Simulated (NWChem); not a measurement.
System: BH₂OClF₂; SMILES of its parts FB(F)Cl.O

NWChem printed, in part:

```
             Northwest Computational Chemistry Package (NWChem) 7.3.0
             --------------------------------------------------------

                             Geometry "geometry" -> ""
                             -------------------------

 Output coordinates in angstroms (scale by  1.889725989 to convert to a.u.)

  No.       Tag          Charge          X              Y              Z
 ---- ---------------- ---------- -------------- -------------- --------------
    1 B                    5.0000     0.24258700     0.23093500     0.00311700
    2 F                    9.0000     0.70955100     0.76619900     1.16702700
    3 F                    9.0000     0.75244700     0.77119100    -1.13958700
    4 Cl                  17.0000    -0.06068900    -1.54520100    -0.00375500
    5 O                    8.0000    -1.38242600     0.96986800    -0.02860100
    6 H                    1.0000    -1.31933800     1.60705200    -0.77178800
    7 H                    1.0000    -1.39630100     1.51738800     0.78506800

 Effective nuclear repulsion energy (a.u.)     231.0647385823

  xc_inp: hfexch multiplicative factor not found.
                              NWChem Property Module
                              ----------------------

                                 NWChem DFT Module
                                 -----------------

 Summary of "ao basis" -> "ao basis" (spherical)
 ------------------------------------------------------------------------------
       Tag                 Description            Shells   Functions and Types
 ---------------- ------------------------------  ------  ---------------------
 B                         def2-tzvp                11       31   5s3p2d1f
 F                         def2-tzvp                11       31   5s3p2d1f
 Cl                        def2-tzvp                13       37   5s5p2d1f
 O                         def2-tzvp                11       31   5s3p2d1f
 H                         def2-tzvp                 4        6   3s1p

            General Information
            -------------------
          SCF calculation type: DFT
          Wavefunction type:  closed shell.
          No. of atoms     :     7
          No. of electrons :    50
           Alpha electrons :    25
            Beta electrons :    25
          Charge           :     0
          Spin multiplicity:     1
          Use of symmetry is: off; symmetry adaption is: off
          Maximum number of iterations: 150
          AO basis - number of functions:   173
                     number of shells:    65
          Convergence on energy requested:  1.00D-06
          Convergence on density requested:  1.00D-05
          Convergence on gradient requested:  5.00D-04

              XC Information
              --------------
                     Hartree-Fock (Exact) Exchange  1.000

      Superposition of Atomic Density Guess
      -------------------------------------

 Sum of atomic energies:        -758.63248384

      Non-variational initial energy
      ------------------------------

 Total energy =    -759.853454
 1-e energy   =   -1509.826069
 2-e energy   =     518.907877
 HOMO         =      -0.448370
 LUMO         =       0.046886

------------------------------------------------------------
EAF file 0: "./job.aoints.0" size=415760384 bytes
------------------------------------------------------------
               write      read    awrite     aread      wait
               -----      ----    ------     -----      ----
     calls:      793         0         0         0         0
   data(b): 4.16e+08  0.00e+00  0.00e+00  0.00e+00
   time(s): 0.00e+00  0.00e+00  0.00e+00  0.00e+00  0.00e+00
rate(mb/s): 0.00e+00  0.00e+00
------------------------------------------------------------

   convergence    iter        energy       DeltaE   RMS-Dens  Diis-err
 ---------------- ----- ----------------- --------- --------- ---------
 d= 0,ls=0.0,diis     1   -759.3157515026 -9.90D+02  3.01D-03  8.49D-01
 d= 0,ls=0.0,diis     2   -759.3876064270 -7.19D-02  8.68D-04  2.49D-01
 d= 0,ls=0.0,diis     3   -759.4053950647 -1.78D-02  2.80D-04  5.18D-03
 d= 0,ls=0.0,diis     4   -759.4061819685 -7.87D-04  9.38D-05  3.59D-04
 d= 0,ls=0.0,diis     5   -759.4062508260 -6.89D-05  3.12D-05  4.47D-05
  Resetting Diis
 d= 0,ls=0.0,diis     6   -759.4062594311 -8.61D-06  1.36D-05  4.72D-06
 d= 0,ls=0.0,diis     7   -759.4062606627 -1.23D-06  3.15D-06  4.12D-07
 d= 0,ls=0.0,diis     8   -759.4062607467 -8.40D-08  1.05D-06  1.21D-07

         Total DFT energy =     -759.406260746715
      One electron energy =    -1512.925084633658
           Coulomb energy =      583.161998269286
    Exchange-Corr. energy =      -60.707912964689
 Nuclear repulsion energy =      231.064738582346

 Numeric. integr. density =        0.000000000000

                       DFT Final Molecular Orbital Analysis
                       ------------------------------------

 Vector   23  Occ=2.000000D+00  E=-5.341985D-01
              MO Center=  1.7D-02, -9.2D-01, -1.3D-03, r^2= 2.3D+00
   Bfn.  Coefficient  Atom+Function         Bfn.  Coefficient  Atom+Function
  ----- ------------  ---------------      ----- ------------  ---------------
   109      0.427007  4 Cl py               112      0.215481  4 Cl py
   106      0.199286  4 Cl py                 7     -0.169250  1 B  py
   100     -0.160627  4 Cl py                38      0.151359  2 F  py
    69      0.151044  3 F  py                41      0.133581  2 F  py
    72      0.133343  3 F  py                98     -0.130984  4 Cl s

 Vector   24  Occ=2.000000D+00  E=-4.539387D-01
              MO Center= -5.9D-02, -1.4D+00, -3.8D-03, r^2= 1.4D+00
   Bfn.  Coefficient  Atom+Function         Bfn.  Coefficient  Atom+Function
  ----- ------------  ---------------      ----- ------------  ---------------
   108      0.528749  4 Cl px               111      0.343158  4 Cl px
   105      0.244568  4 Cl px                99     -0.193130  4 Cl px
   102     -0.098985  4 Cl px               109     -0.084478  4 Cl py
   137     -0.058973  5 O  py               112     -0.056340  4 Cl py
   140     -0.054578  5 O  py               135      0.048787  5 O  s

 Vector   25  Occ=2.000000D+00  E=-4.514685D-01
              MO Center= -4.0D-02, -1.4D+00, -2.5D-03, r^2= 1.4D+00
   Bfn.  Coefficient  Atom+Function         Bfn.  Coefficient  Atom+Function
  ----- ------------  ---------------      ----- ------------  ---------------
   110      0.538770  4 Cl pz               113      0.348171  4 Cl pz
   107      0.249685  4 Cl pz               101     -0.196752  4 Cl pz
   104     -0.100821  4 Cl pz                38      0.066152  2 F  py
    69     -0.063606  3 F  py                41      0.056383  2 F  py
    72     -0.054155  3 F  py                44      0.046777  2 F  py

 Vector   26  Occ=0.000000D+00  E= 9.012587D-02
              MO Center= -1.3D+00,  1.8D+00,  2.5D-02, r^2= 4.2D+00
   Bfn.  Coefficient  Atom+Function         Bfn.  Coefficient  Atom+Function
  ----- ------------  ---------------      ----- ------------  ---------------
   135      1.288210  5 O  s                164     -0.903450  6 H  s
   170     -0.907528  7 H  s                  4      0.657134  1 B  s
     5     -0.584123  1 B  s                143      0.275603  5 O  py
     9      0.180615  1 B  px               133      0.176713  5 O  s
     3     -0.130166  1 B  s                137      0.123044  5 O  py

 Vector   27  Occ=0.000000D+00  E= 1.581532D-01
              MO Center= -1.3D+00,  1.7D+00,  2.6D-02, r^2= 5.0D+00
   Bfn.  Coefficient  Atom+Function         Bfn.  Coefficient  Atom+Function
  ----- ------------  ---------------      ----- ------------  ---------------
   170     -1.612857  7 H  s                164      1.602264  6 H  s
   144      0.731220  5 O  pz                14     -0.379034  1 B  pz
    67     -0.231146  3 F  s                 36      0.213153  2 F  s
   138      0.189752  5 O  pz               113      0.109898  4 Cl pz
    43     -0.078577  2 F  px                74      0.071121  3 F  px

 Vector   28  Occ=0.000000D+00  E= 1.788302D-01
              MO Center=  1.3D+00,  1.9D-01,  2.6D-02, r^2= 6.4D+00
   Bfn.  Coefficient  Atom+Function         Bfn.  Coefficient  Atom+Function
  ----- ------------  ---------------      ----- ------------  ---------------
     5     -2.545074  1 B  s                  4      2.448473  1 B  s
    12     -0.665732  1 B  px               135     -0.633311  5 O  s
    98      0.570576  4 Cl s                164      0.527524  6 H  s
   170      0.491532  7 H  s                 10      0.488572  1 B  py
     3     -0.357102  1 B  s                 74      0.262483  3 F  px

------------------------------------------------------------
EAF file 0: "./job.aoints.0" size=643301376 bytes
------------------------------------------------------------
               write      read    awrite     aread      wait
               -----      ----    ------     -----      ----
     calls:     1227         7         0      8582      8582
   data(b): 6.43e+08  3.67e+06  0.00e+00  4.50e+09
   time(s): 0.00e+00  0.00e+00  0.00e+00  0.00e+00  0.00e+00
rate(mb/s): 0.00e+00  0.00e+00
------------------------------------------------------------

     Multipole analysis of the density
     ---------------------------------

     L   x y z        total         alpha         beta         nuclear
     -   - - -        -----         -----         ----         -------
     0   0 0 0     -0.000000    -25.000000    -25.000000     50.000000

     1   1 0 0     -1.203501     -0.189939     -0.189939     -0.823624
     1   0 1 0      1.430593      1.087429      1.087429     -0.744265
     1   0 0 1      0.023608      0.027695      0.027695     -0.031781

     2   2 0 0    -24.862469    -64.145121    -64.145121    103.427772
     2   1 1 0     -4.808689      2.908309      2.908309    -10.625307
     2   1 0 1     -0.192199     -0.062710     -0.062710     -0.066778
     2   0 2 0    -22.351048   -125.276459   -125.276459    228.201870
     2   0 1 1     -0.056054      0.026800      0.026800     -0.109653
     2   0 0 2    -26.383475    -58.123432    -58.123432     89.863390

 *** CALLING NEW AORESP DRIVER FOR CLOSED AND OPEN SHELLS ***
 Entering AOResponse driver routine

--------------------------------------------------------------------------------

          -----------------------------------------------
          Solving response equations for perturbing field
          -----------------------------------------------

 number of frequencies:     1
 frequency in a.u.:  0.0000000E+00
 Perturbing field: electric
 Using El. Dipole Length Gauge

 Setting up CPKS with frequency omega =      0.00000000 a.u.

 STATIC response

                                NWChem CPHF Module
                                ------------------

  scftype          =     RHF
  nclosed          =       25
  nopen            =        0
  variables        =     3700
  # of vectors     =        3
  tolerance        = 0.10D-03
  level shift      = 0.00D+00
  max iterations   =       50
  max subspace     =       30

 SCF residual:    2.0397998685468390E-004

Iterative solution of linear equations
  No. of variables     3700
  No. of equations        3
  Maximum subspace       30
        Iterations       50
       Convergence  1.0D-04

   iter   nsub   residual    time
   ----  ------  --------  ---------
     1      3    8.39D-01      71.6
     2      6    5.58D-01     106.9
     3      9    1.37D-01     142.4
     4     12    3.54D-02     177.8
     5     15    3.35D-03     213.1
     6     18    1.24D-03     248.5
     7     21    3.46D-04     284.0
     8     24    9.46D-05     319.6

------------------------------------------------------------
EAF file 0: "./job.aoints.0" size=643301376 bytes
------------------------------------------------------------
               write      read    awrite     aread      wait
               -----      ----    ------     -----      ----
     calls:     1227         0         0         0         0
   data(b): 6.43e+08  0.00e+00  0.00e+00  0.00e+00
   time(s): 0.00e+00  0.00e+00  0.00e+00  0.00e+00  0.00e+00
rate(mb/s): 0.00e+00  0.00e+00
------------------------------------------------------------

 Electric Dipole Response Matrix (nonzero elements):

              1        2        3
    1   27.0445  -0.6004  -0.1123
    2   -0.6004  35.1801  -0.0451
    3   -0.1123  -0.0451  28.2215

 ------------------------------------------
 average:        30.14869 + I       0.00000

 DFT Linear Response polarizability / au
 Frequency  =       0.0000000 / au
              X              Y              Z
 -----------------------------------------------
 X      27.0445114     -0.6003946     -0.1122842
 Y      -0.6003896     35.1800578     -0.0451107
 Z      -0.1122860     -0.0451108     28.2215133
 -----------------------------------------------
 Eigenvalues =      26.9896511     35.2243206     28.2321107
 Isotropic   =      30.1486942
 Anisotropic =       7.6890990
 -----------------------------------------------

 Magnetic Dipole Response Matrix (nonzero elements):

 Exiting AOResponse driver routine
```

Level: Hartree-Fock/def2-TZVP. The geometry was optimised at PBE-D3(BJ)/def2-SVP.

### Question
Write an input that gives this output.

### Answer
One answer among several that fit: the input that was run:
```
start job
memory heap 200 mb stack 900 mb global 1100 mb
geometry units angstroms noautosym nocenter noautoz
  B      0.242587     0.230935     0.003117
  F      0.709551     0.766199     1.167027
  F      0.752447     0.771191    -1.139587
  Cl    -0.060689    -1.545201    -0.003755
  O     -1.382426     0.969868    -0.028601
  H     -1.319338     1.607052    -0.771788
  H     -1.396301     1.517388     0.785068
end
basis spherical
  B library def2-tzvp
  F library def2-tzvp
  Cl library def2-tzvp
  O library def2-tzvp
  H library def2-tzvp
end
dft
  xc hfexch
  iterations 150
  semidirect filesize 400000000
end
property
  response 1 0.0
end
task dft property
```
